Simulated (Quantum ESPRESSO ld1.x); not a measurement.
ld1.x (Quantum ESPRESSO 7.5) input

```
 &input
    zed=81.0,
    iswitch=1,
    rel=1,
    lsd=1,
    dft='PZ',
    config='[Xe] 4f14 5d10 6s1',
    latt=1,
    verbosity='high',
    prefix='ld1',
    max_out_wfc=37,
    file_charge='ld1.rho',
 /
```

Standard output:

```
     Program LD1 v.7.5 starts

     --------------------------- All-electron run ----------------------------

     scalar relativistic calculation

     atomic number is 81.00
     dft =PZ   lsd =1 sic =0 latt =1  beta=0.20 tr2=1.0E-14
     Exchange-correlation= PZ
                           (   1   1   0   0   0   0   0)
     mesh =2125 r(mesh) =  99.24096 a.u. xmin = -8.00 dx = 0.00800
     1 Ry =  13.60569312 eV, c = 137.03599908

     n l     nl                  e(Ry)          e(Ha)          e(eV)
     1 0     1S 1( 1.00)   -6290.759128317   -3145.379564158 -85590.1382106
     2 0     2S 1( 1.00)   -1121.299319173    -560.649659587 -15256.0544357
     2 1     2P 1( 3.00)    -964.837024973    -482.418512487 -13127.2764755
     3 0     3S 1( 1.00)    -268.682927863    -134.341463932  -3655.6174639
     3 1     3P 1( 3.00)    -223.665562344    -111.832781172  -3043.1250034
     4 0     4S 1( 1.00)     -60.998886105     -30.499443053   -829.9321252
     4 1     4P 1( 3.00)     -46.240943371     -23.120471685   -629.1400852
     3 2     3D 1( 5.00)    -176.990224024     -88.495112012  -2408.0746738
     5 0     5S 1( 1.00)     -11.042097556      -5.521048778   -150.2353908
     5 1     5P 1( 3.00)      -6.995095548      -3.497547774    -95.1731234
     4 2     4D 1( 5.00)     -28.951922397     -14.475961199   -393.9109715
     4 3     4F 1( 7.00)      -9.805671632      -4.902835816   -133.4129591
     5 2     5D 1( 5.00)      -2.523680321      -1.261840161    -34.3364200
     6 0     6S 1( 1.00)      -2.018256925      -1.009128462    -27.4597844
     1 0     1S 2( 1.00)   -6290.757054240   -3145.378527120 -85590.1099913
     2 0     2S 2( 1.00)   -1121.298333903    -560.649166951 -15256.0410304
     2 1     2P 2( 3.00)    -964.836067354    -482.418033677 -13127.2634464
     3 0     3S 2( 1.00)    -268.681810575    -134.340905288  -3655.6022624
     3 1     3P 2( 3.00)    -223.664450902    -111.832225451  -3043.1098815
     4 0     4S 2( 1.00)     -60.997154117     -30.498577059   -829.9085603
     4 1     4P 2( 3.00)     -46.239012605     -23.119506303   -629.1138158
     3 2     3D 2( 5.00)    -176.989203365     -88.494601683  -2408.0607871
     5 0     5S 2( 1.00)     -11.037378350      -5.518689175   -150.1711827
     5 1     5P 2( 3.00)      -6.988052642      -3.494026321    -95.0772998
     4 2     4D 2( 5.00)     -28.949741604     -14.474870802   -393.8813003
     4 3     4F 2( 7.00)      -9.803255483      -4.901627741   -133.3800857
     5 2     5D 2( 5.00)      -2.506245875      -1.253122938    -34.0992123
     6 0     6S 2( 0.00)      -1.992875154      -0.996437577    -27.1144478

     final scf error:  8.5E-15 reached in  25 iterations

     Etot =  -40468.168646 Ry,  -20234.084323 Ha, -550597.483840 eV
     Total magnetization:    1.00 Bohr mag.

     Ekin =   45583.854369 Ry,   22791.927184 Ha,  620199.933907 eV
     Encl = -100847.146559 Ry,  -50423.573280 Ha,-1372095.328411 eV
     Eh   =   15528.808948 Ry,    7764.404474 Ha,  211280.209114 eV
     Exc  =    -733.685404 Ry,    -366.842702 Ha,   -9982.298450 eV

     normalization and overlap integrals

     s(1S/1S) =  1.000000  <r> =   0.0163  <r2> =    0.0004  r(max) =   0.0100
     s(1S/2S) = -0.039624
     s(1S/3S) = -0.017379
     s(1S/4S) = -0.008635
     s(1S/5S) = -0.003943
     s(1S/6S) = -0.001349
     s(2S/2S) =  1.000000  <r> =   0.0688  <r2> =    0.0056  r(max) =   0.0583
     s(2S/3S) = -0.011218
     s(2S/4S) = -0.005310
     s(2S/5S) = -0.002399
     s(2S/6S) = -0.000820
     s(2P/2P) =  1.000000  <r> =   0.0624  <r2> =    0.0048  r(max) =   0.0485
     s(2P/3P) = -0.008732
     s(2P/4P) = -0.003918
     s(2P/5P) = -0.001637
     s(3S/3S) =  1.000000  <r> =   0.1777  <r2> =    0.0361  r(max) =   0.1636
     s(3S/4S) = -0.003883
     s(3S/5S) = -0.001693
     s(3S/6S) = -0.000575
     s(3P/3P) =  1.000000  <r> =   0.1794  <r2> =    0.0373  r(max) =   0.1636
     s(3P/4P) = -0.003249
     s(3P/5P) = -0.001311
     s(4S/4S) =  1.000000  <r> =   0.3918  <r2> =    0.1733  r(max) =   0.3699
     s(4S/5S) = -0.001199
     s(4S/6S) = -0.000400
     s(4P/4P) =  1.000000  <r> =   0.4179  <r2> =    0.1984  r(max) =   0.3881
     s(4P/5P) = -0.000943
     s(3D/3D) =  1.000000  <r> =   0.1625  <r2> =    0.0309  r(max) =   0.1329
     s(3D/4D) = -0.002377
     s(3D/5D) = -0.000732
     s(5S/5S) =  1.000000  <r> =   0.8757  <r2> =    0.8600  r(max) =   0.8038
     s(5S/6S) = -0.000238
     s(5P/5P) =  1.000000  <r> =   1.0060  <r2> =    1.1433  r(max) =   0.9062
     s(4D/4D) =  1.000000  <r> =   0.4400  <r2> =    0.2236  r(max) =   0.3944
     s(4D/5D) = -0.000579
     s(4F/4F) =  1.000000  <r> =   0.4676  <r2> =    0.2629  r(max) =   0.3583
     s(5D/5D) =  1.000000  <r> =   1.3737  <r2> =    2.2085  r(max) =   1.1158
     s(6S/6S) =  1.000000  <r> =   2.3444  <r2> =    6.1947  r(max) =   2.0169
     s(1S/1S) =  1.000000  <r> =   0.0163  <r2> =    0.0004  r(max) =   0.0100
     s(1S/2S) = -0.039624
     s(1S/3S) = -0.017379
     s(1S/4S) = -0.008635
     s(1S/5S) = -0.003944
     s(1S/6S) = -0.001337
     s(2S/2S) =  1.000000  <r> =   0.0688  <r2> =    0.0056  r(max) =   0.0583
     s(2S/3S) = -0.011218
     s(2S/4S) = -0.005310
     s(2S/5S) = -0.002400
     s(2S/6S) = -0.000812
     s(2P/2P) =  1.000000  <r> =   0.0624  <r2> =    0.0048  r(max) =   0.0485
     s(2P/3P) = -0.008732
     s(2P/4P) = -0.003918
     s(2P/5P) = -0.001638
     s(3S/3S) =  1.000000  <r> =   0.1777  <r2> =    0.0361  r(max) =   0.1636
     s(3S/4S) = -0.003883
     s(3S/5S) = -0.001694
     s(3S/6S) = -0.000570
     s(3P/3P) =  1.000000  <r> =   0.1794  <r2> =    0.0373  r(max) =   0.1636
     s(3P/4P) = -0.003249
     s(3P/5P) = -0.001312
     s(4S/4S) =  1.000000  <r> =   0.3918  <r2> =    0.1733  r(max) =   0.3699
     s(4S/5S) = -0.001199
     s(4S/6S) = -0.000396
     s(4P/4P) =  1.000000  <r> =   0.4179  <r2> =    0.1984  r(max) =   0.3881
     s(4P/5P) = -0.000944
     s(3D/3D) =  1.000000  <r> =   0.1625  <r2> =    0.0309  r(max) =   0.1329
     s(3D/4D) = -0.002377
     s(3D/5D) = -0.000735
     s(5S/5S) =  1.000000  <r> =   0.8755  <r2> =    0.8594  r(max) =   0.8038
     s(5S/6S) = -0.000236
     s(5P/5P) =  1.000000  <r> =   1.0052  <r2> =    1.1411  r(max) =   0.9062
     s(4D/4D) =  1.000000  <r> =   0.4400  <r2> =    0.2235  r(max) =   0.3944
     s(4D/5D) = -0.000581
     s(4F/4F) =  1.000000  <r> =   0.4676  <r2> =    0.2628  r(max) =   0.3583
     s(5D/5D) =  1.000000  <r> =   1.3703  <r2> =    2.1988  r(max) =   1.1158
     s(6S/6S) =  1.000000  <r> =   2.3619  <r2> =    6.2917  r(max) =   2.0331

     ------------------------ End of All-electron run ------------------------
```

Run on one thread of a shared host, so times are rough (Intel(R) Xeon(R) Processor @ 2.60GHz): 0.89 s of CPU time, 2 s wall, 25 iterations on 2125 mesh points.
